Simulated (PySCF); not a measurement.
Species: C₇H₁₀NO (charge +1).
Atom-mapped SMILES: `[CH2:1]=[CH:2][CH2:3][c:4]1[cH:5][o:6][cH:7][n+:8]1[CH3:9]` (hydrogens: H10, H11 on C1; H12 on C2; H13, H14 on C3; H15 on C5; H16 on C7; H17, H18, H19 on C9)
Bond orders are those of one Lewis drawing.

Method: PBE0-D3(BJ)/def2-SVP geometry optimisation, gas phase in PySCF 2.14.0; density fitting, grid level 1; the optimiser is geomeTRIC in internal coordinates, started from a GFN2-xTB structure.

Step 0: E = -10931.2338 eV
```
atom  x, y, z in Å  |  force x, y, z in eV/Å
C1      2.1275    0.8313   -0.9151    0.213   0.154  -0.196
C2      1.5041   -0.0643   -0.1745   -0.596   0.025   0.622
C3      0.3865    0.2700    0.7885    0.318  -0.300  -0.539
C4     -0.8344   -0.4972    0.4460    0.087  -0.335   0.695
C5     -1.4098   -1.5891    1.0283    0.568   0.696  -0.090
O6     -2.4807   -1.9565    0.3049   -0.284  -0.042  -0.271
C7     -2.5790   -1.1354   -0.6955    0.270   0.314  -0.081
N8     -1.6126   -0.2339   -0.6647   -0.540  -0.711   0.142
C9     -1.3954    0.8328   -1.6004    0.059   0.363  -0.312
H10     1.8782    1.8798   -0.8847   -0.182   0.609   0.056
H11     2.9395    0.5558   -1.5645    0.488  -0.210  -0.389
H12     1.7850   -1.1074   -0.2023    0.206  -0.526  -0.081
H13     0.1843    1.3423    0.7595   -0.096   0.317   0.143
H14     0.6940    0.0006    1.8003   -0.026  -0.004   0.348
H15    -1.1601   -2.1523    1.9063    0.040  -0.352   0.440
H16    -3.3632   -1.2268   -1.4255   -0.421  -0.076  -0.346
H17    -0.3821    0.7674   -2.0006    0.202  -0.097  -0.083
H18    -1.5066    1.7956   -1.0995   -0.083   0.217   0.158
H19    -2.1167    0.7665   -2.4113   -0.223  -0.043  -0.215
```

Step 1: E = -10931.3064 eV
```
atom  x, y, z in Å  |  force x, y, z in eV/Å
C1      2.1810    0.8971   -0.8922   -0.004   0.076  -0.019
C2      1.5441   -0.0465   -0.1997    0.052  -0.162  -0.062
C3      0.4224    0.2199    0.7655   -0.074   0.093   0.123
C4     -0.8250   -0.5285    0.4462    0.002   0.125  -0.120
C5     -1.4444   -1.5596    1.0685   -0.119  -0.251  -0.018
O6     -2.5512   -1.9056    0.3507    0.065   0.009   0.073
C7     -2.6247   -1.1134   -0.6771   -0.050  -0.122   0.003
N8     -1.6205   -0.2676   -0.6793    0.061   0.127   0.026
C9     -1.4032    0.8009   -1.6447    0.009  -0.010   0.001
H10     1.9104    1.9562   -0.8084    0.024  -0.025   0.002
H11     3.0147    0.6495   -1.5549   -0.016  -0.001   0.023
H12     1.8541   -1.0954   -0.2948   -0.020   0.052   0.002
H13     0.1982    1.3001    0.8112    0.026  -0.045   0.018
H14     0.7189   -0.0795    1.7854    0.002   0.027  -0.048
H15    -1.2320   -2.1439    1.9615   -0.009   0.066  -0.021
H16    -3.4350   -1.2045   -1.4025    0.036   0.032   0.040
H17    -0.3847    0.7208   -2.0433    0.016  -0.004  -0.010
H18    -1.5291    1.7690   -1.1425    0.006   0.023  -0.008
H19    -2.1357    0.7101   -2.4544   -0.005  -0.009  -0.005
```

Problem. Estimate the geometry and energy of step 2. (The exact step hangs on the optimiser's Hessian estimate; all steps are aligned on step 1, rigid shifts and turns removed.)

Solution. E = -10931.3078 eV, largest force 0.235 eV/Å
```
atom  x, y, z in Å  |  force x, y, z in eV/Å
C1      2.1828    0.9017   -0.8793    0.052  -0.020  -0.021
C2      1.5392   -0.0509   -0.2044   -0.010   0.054  -0.007
C3      0.4213    0.2204    0.7676   -0.026  -0.011   0.016
C4     -0.8279   -0.5223    0.4415    0.073   0.029   0.037
C5     -1.4376   -1.5624    1.0650   -0.031  -0.016  -0.034
O6     -2.5487   -1.9082    0.3584    0.118   0.103  -0.051
C7     -2.6246   -1.1135   -0.6673   -0.157  -0.045  -0.159
N8     -1.6241   -0.2607   -0.6823   -0.014  -0.085   0.219
C9     -1.4080    0.7990   -1.6583   -0.001  -0.019  -0.007
H10     1.9304    1.9626   -0.7751   -0.017  -0.013   0.010
H11     3.0140    0.6561   -1.5445    0.007   0.000  -0.006
H12     1.8381   -1.0999   -0.3149   -0.013   0.008  -0.008
H13     0.2074    1.3007    0.8247    0.006  -0.009  -0.009
H14     0.7194   -0.0890    1.7824    0.001   0.002   0.001
H15    -1.2195   -2.1380    1.9605    0.010   0.023   0.014
H16    -3.4398   -1.2021   -1.3850   -0.005   0.012  -0.004
H17    -0.3909    0.7116   -2.0605    0.004  -0.005   0.003
H18    -1.5296    1.7746   -1.1687    0.004  -0.005   0.005
H19    -2.1436    0.6991   -2.4646   -0.001  -0.002   0.000
```

The energy changes by -0.0014 eV. The first-order estimate −F·Δx gives -0.0064 eV and the mean of the old and new forces, exact on a quadratic surface, -0.0014 eV. The step makes an angle of 80° with the force vector and moves no atom by more than 0.039 Å.

What follows is the cost of the whole optimisation. On an Arm Neoverse V1 with one thread, shared host with 64 logical CPUs at a one-minute load of 27, this took 1.7 min of wall time and 0.79 GiB of memory at its peak.
